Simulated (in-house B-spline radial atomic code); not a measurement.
Response and correlation along the 2-electron series, closed shell 1s2; the second-order energy is extrapolated in partial waves. Computed with an all-electron radial atomic-structure program (B-spline basis): relativistic RPA and second-order many-body perturbation theory on Dirac-Hartree-Fock.

| ion | Z | dipole polarisability (bohr³) | quadrupole polarisability (bohr⁵) | ratio of RPA to uncoupled dipole | second order correlation energy (Eh) | C6 of two such ions (Eh bohr⁶) |
| --- | --- | --- | --- | --- | --- | --- |
| Au77+ | 79 | 1.5911e-07 | 7.3952e-11 | 1.0074 | -0.052359 | 5.5406e-11 |
| Hg78+ | 80 | 1.4952e-07 | 6.7455e-11 | 1.0073 | -0.052685 | 5.0335e-11 |
| Tl79+ | 81 | 1.4055e-07 | 6.1565e-11 | 1.0073 | -0.053025 | 4.5751e-11 |
| Pb80+ | 82 | 1.3218e-07 | 5.6223e-11 | 1.0072 | -0.053377 | 4.1605e-11 |
| Bi81+ | 83 | 1.2434e-07 | 5.1373e-11 | 1.0071 | -0.053744 | 3.7852e-11 |
| Po82+ | 84 | 1.1701e-07 | 4.6967e-11 | 1.007 | -0.054133 | 3.4452e-11 |
| At83+ | 85 | ? | ? | ? | ? | ? |
| Rn84+ | 86 | ? | ? | ? | ? | ? |
| Fr85+ | 87 | 9.768e-08 | 3.5993e-11 | 1.0069 | -0.055356 | 2.6045e-11 |
| Ra86+ | 88 | 9.2019e-08 | 3.2965e-11 | 1.0068 | -0.055799 | 2.3739e-11 |
| Ac87+ | 89 | ? | ? | ? | ? | ? |
| Th88+ | 90 | 8.1715e-08 | 2.7684e-11 | 1.0067 | -0.056805 | 1.9737e-11 |
| Pa89+ | 91 | 7.7014e-08 | 2.5377e-11 | 1.0066 | -0.057269 | 1.7998e-11 |
| U90+ | 92 | 7.2618e-08 | 2.328e-11 | 1.0066 | -0.057832 | 1.6423e-11 |

**Question.** Fill in the row of At83+.

**Answer.** dipole polarisability (bohr³): 1.1014e-07; quadrupole polarisability (bohr⁵): 4.2957e-11; ratio of RPA to uncoupled dipole: 1.007; second order correlation energy (Eh): -0.054526; C6 of two such ions (Eh bohr⁶): 3.1368e-11.

**Question.** Fill in the row of Rn84+.

**Answer.** dipole polarisability (bohr³): 1.0372e-07; quadrupole polarisability (bohr⁵): 3.9316e-11; ratio of RPA to uncoupled dipole: 1.0069; second order correlation energy (Eh): -0.054925; C6 of two such ions (Eh bohr⁶): 2.8585e-11.

**Question.** Fill in the row of Ac87+.

**Answer.** dipole polarisability (bohr³): 8.6697e-08; quadrupole polarisability (bohr⁵): 3.02e-11; ratio of RPA to uncoupled dipole: 1.0067; second order correlation energy (Eh): -0.056282; C6 of two such ions (Eh bohr⁶): 2.164e-11.

**Question.** How fast does the dipole polarisability fall along the series?

**Answer.** From 1.591e-07 to 7.262e-08 bohr³; a fit of its logarithm against log Z from Z = 79 to 92 has slope -5.15.

Run times: 14 timed runs behind this needed 0.1 to 0.6 s of wall time each (median 0.2 s), on one thread (processor not recorded).
